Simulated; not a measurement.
The numbers below are computed, except where a source is named.
How relativity changes the ionisation of the bohrium ion Bh3+ ([Rn] 5f14 6d4) to Bh4+ ([Rn] 5f14 6d3). Spin-unpolarised spherical Kohn-Sham, LDA (Slater exchange, Perdew-Wang correlation), point nucleus unless stated (finite: rms radius 5.9733 fm), a radial shooting solver on a logarithmic mesh with Libxc functionals. A level marked "c x" has the speed of light scaled by that factor and shares open shells by 2j + 1; other Dirac levels either fill j = l - 1/2 first or share by 2j + 1.

level                               E(Bh3+) (hartree)  E(Bh4+) (hartree)  IE (eV)   HOMO  <r> HOMO (bohr)
non-rel.                                  -36725.5258        -36724.1157   38.372     6d            1.852
scalar-rel.                               -41547.1299        -41545.7764   36.829     6d            1.899
scalar-rel., finite nucleus               -41458.2071        -41456.8534   36.837     6d            1.899
Dirac, 2j+1 shares                        -41862.8013        -41861.4493   36.790  6d5/2            1.948
Dirac, low j first                        -41862.9895        -41861.6069   37.622  6d3/2            1.858
Dirac, 2j+1 shares, finite nucleus        -41770.6104        -41769.2580   36.800  6d5/2            1.947
Dirac, c x 1.25                           -39503.0974        -39501.7262   37.314  6d5/2            1.910

NIST Atomic Spectra Database: 37.3 eV (semi-empirical). The relativistic part of the total energy of Bh3+ is -5045 hartree (Dirac, 2j+1 shares, finite nucleus), 14 % of the non-relativistic value. Spin polarisation and multiplet splitting of open shells are left out at every level.

Beside tabulated values, note that relativity, absent from the non-relativistic runs, is large for the heavy elements, and spin-unpolarised runs miss the spin-polarisation part of the exchange energy of open shells, and scalar-relativistic runs lack spin-orbit coupling.

Run times: 14 timed runs behind this took 0.19 to 0.3 s of wall time each (median 0.27 s), on one thread (processor not recorded).
